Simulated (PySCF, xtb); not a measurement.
CH9N3Sn, SMILES [CH3][Sn]([NH2])([NH2])[NH2].

xtb 6.7.1 with GFN2-xTB at its own geometry gives an orbital gap of 3.72 eV and a dipole moment of 0.93 D.

Geometry optimised at B3LYP-D3(BJ)/def2-SVP. The def2 effective core potentials stand for the cores of Sn; spin–orbit coupling is left out. Other conformers were not sampled.

Question: What does PBE/def2-TZVP (PySCF) give? (The exact figures need the calculation; the answer reports its results.)

Answer: gap 4.28 eV (levels -5.33 and -1.05 eV), dipole 1.40 D.
